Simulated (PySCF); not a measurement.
Excitation energy of At by level of theory

At [Xe] 4f14 5d10 6s2 6p5 (2P) → At [Xe] 4f14 5d10 6s2 6p4 6d1 (high-spin determinant), as a difference of total energies. Computed with PySCF 2.14 in aug-cc-pVQZ-PP with one added diffuse shell each of s, p, d, f, g type with ECP60MDF (8s8p6d4f3g, 117 functions), with scalar relativity through the core potential. Correlated levels: valence: 5s2 5p6 5d10 frozen. The calculations carry no spin-orbit coupling.

```json
{"method": "UHF", "excitation energy (cm⁻¹)": "57045"}
{"method": "LDA", "excitation energy (cm⁻¹)": "62331"}
{"method": "PBE", "excitation energy (cm⁻¹)": "59746"}
{"method": "r2SCAN", "excitation energy (cm⁻¹)": "61115"}
{"method": "r2SCANh", "excitation energy (cm⁻¹)": "61347"}
{"method": "TPSSh", "excitation energy (cm⁻¹)": "61078"}
{"method": "M06-2X", "excitation energy (cm⁻¹)": "60939"}
{"method": "MP2 (valence)", "excitation energy (cm⁻¹)": "61843"}
```

Estimate what PBE0 gives.

60753 cm⁻¹, closest to M06-2X among the rows shown.

Estimate what SCS-MP2 (valence) gives.

62729 cm⁻¹, closest to LDA among the rows shown.

Spin-orbit coupling is strong in these open shells (close to jj coupling). The scalar numbers leave it out and a first-order estimate fails, so it can dominate the gap to the real levels.

The promoted electron is Rydberg-like, and one or two diffuse shells describe it only roughly, which tends to raise the upper state.

One determinant can mix LS terms or lose the atom's symmetry, so its energy needn't be that of a pure term.
